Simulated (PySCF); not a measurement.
**²⁹Si chemical shifts**

Level of theory: structure optimised with GFN2-xTB, shieldings: GIAO PBE0/pcSseg-1, in PySCF 2.14 (non-relativistic Hamiltonian, isolated molecule, single conformer, equivalent nuclei averaged).

Shieldings were converted by a linear fit to measured shifts: ²⁹Si (scatter 8.9 ppm rms, 25.8 ppm with the 6 outliers that the fit left out vs TMS, solution or neat liquid). A few per cent of atoms miss by over 2 rms, more outside the fitted compound classes.

Give the ²⁹Si shifts of `N#CC[Si@@H]1NC[Si@@H](O)N1`, `[SiH3]N([SiH3])C1CC1`, `O=C[Si@@H]1C[SiH2][SiH2][SiH2]1`, `C#C[SiH2][SiH2][SiH2]O[SiH3]`, `C#C[Si]([SiH3])([SiH3])[SiH2]O`, `C#C[Si@@H]([SiH3])O[SiH2][SiH3]`, `N#CC[Si@H](NC=O)[SiH2]N`, `CC(=S)C1=C[SiH2]C=CC1=O`, `C[Si@H]1[SiH2][Si@@H](C=O)[SiH2]1`, `C/C=N/[Si@@H](C)[SiH3]`.

## Answers


```tsv
compound	environment	δ (ppm)
[N:1]#[C:2][CH2:3][Si@@H:4]1[NH:5][CH2:6][Si@@H:7]([OH:8])[NH:9]1	Si4: silicon bonded to C, 2 N, H, in a 5-membered ring	-22.5
[N:1]#[C:2][CH2:3][Si@@H:4]1[NH:5][CH2:6][Si@@H:7]([OH:8])[NH:9]1	Si7: silicon bonded to C, N, O, H, in a 5-membered ring	-22.7
[SiH3]N([SiH3])C1CC1	silicon bonded to N, 3 H (×2)	-49.9
[O:1]=[CH:2][Si@@H:3]1[CH2:4][SiH2:5][SiH2:6][SiH2:7]1	Si3: silicon bonded to 2 C, Si, H, in a 5-membered ring	-45.0
[O:1]=[CH:2][Si@@H:3]1[CH2:4][SiH2:5][SiH2:6][SiH2:7]1	Si5: silicon bonded to C, Si, 2 H, in a 5-membered ring	-66.0
[O:1]=[CH:2][Si@@H:3]1[CH2:4][SiH2:5][SiH2:6][SiH2:7]1	Si7: silicon bonded to 2 Si, 2 H, in a 5-membered ring	-104.0
[O:1]=[CH:2][Si@@H:3]1[CH2:4][SiH2:5][SiH2:6][SiH2:7]1	Si6: silicon bonded to 2 Si, 2 H, in a 5-membered ring	-106.2
[CH:1]#[C:2][SiH2:3][SiH2:4][SiH2:5][O:6][SiH3:7]	Si5: silicon bonded to O, Si, 2 H	-26.4
[CH:1]#[C:2][SiH2:3][SiH2:4][SiH2:5][O:6][SiH3:7]	Si7: silicon bonded to O, 3 H	-43.4
[CH:1]#[C:2][SiH2:3][SiH2:4][SiH2:5][O:6][SiH3:7]	Si3: silicon bonded to C, Si, 2 H	-90.4
[CH:1]#[C:2][SiH2:3][SiH2:4][SiH2:5][O:6][SiH3:7]	Si4: silicon bonded to 2 Si, 2 H	-113.9
[CH:1]#[C:2][Si:3]([SiH3:4])([SiH3:5])[SiH2:6][OH:7]	Si6: silicon bonded to O, Si, 2 H	-25.6
[CH:1]#[C:2][Si:3]([SiH3:4])([SiH3:5])[SiH2:6][OH:7]	Si4/5: silicon bonded to Si, 3 H (×2)	-97.6
[CH:1]#[C:2][Si:3]([SiH3:4])([SiH3:5])[SiH2:6][OH:7]	Si3: silicon bonded to C, 3 Si	-106.1
[CH:1]#[C:2][Si@@H:3]([SiH3:4])[O:5][SiH2:6][SiH3:7]	Si6: silicon bonded to O, Si, 2 H	-29.1
[CH:1]#[C:2][Si@@H:3]([SiH3:4])[O:5][SiH2:6][SiH3:7]	Si3: silicon bonded to C, O, Si, H	-37.3
[CH:1]#[C:2][Si@@H:3]([SiH3:4])[O:5][SiH2:6][SiH3:7]	Si4: silicon bonded to Si, 3 H	-105.9
[CH:1]#[C:2][Si@@H:3]([SiH3:4])[O:5][SiH2:6][SiH3:7]	Si7: silicon bonded to Si, 3 H	-107.4
[N:1]#[C:2][CH2:3][Si@H:4]([NH:5][CH:6]=[O:7])[SiH2:8][NH2:9]	Si4: silicon bonded to C, N, Si, H	-33.5
[N:1]#[C:2][CH2:3][Si@H:4]([NH:5][CH:6]=[O:7])[SiH2:8][NH2:9]	Si8: silicon bonded to N, Si, 2 H	-53.0
CC(=S)C1=C[SiH2]C=CC1=O	silicon bonded to 2 C, 2 H, in a 6-membered ring	-69.0
[CH3:1][Si@H:2]1[SiH2:3][Si@@H:4]([CH:5]=[O:6])[SiH2:7]1	Si2: silicon bonded to C, 2 Si, H, in a 4-membered ring	-42.7
[CH3:1][Si@H:2]1[SiH2:3][Si@@H:4]([CH:5]=[O:6])[SiH2:7]1	Si4: silicon bonded to C, 2 Si, H, in a 4-membered ring	-63.3
[CH3:1][Si@H:2]1[SiH2:3][Si@@H:4]([CH:5]=[O:6])[SiH2:7]1	Si3/7: silicon bonded to 2 Si, 2 H, in a 4-membered ring (×2)	-74.9
[CH3:1]/[CH:2]=[N:3]/[Si@@H:4]([CH3:5])[SiH3:6]	Si4: silicon bonded to C, N, Si, H	-34.0
[CH3:1]/[CH:2]=[N:3]/[Si@@H:4]([CH3:5])[SiH3:6]	Si6: silicon bonded to Si, 3 H	-102.7
```

Cost: 10 timed runs behind this (PBE0/pcSseg-1 NMR shielding; inputs of 17 to 18 atoms) took 23 to 93 s of wall time each (median 49 s), on one thread of various Arm Neoverse and Intel Xeon processors. The hosts were shared with other jobs.
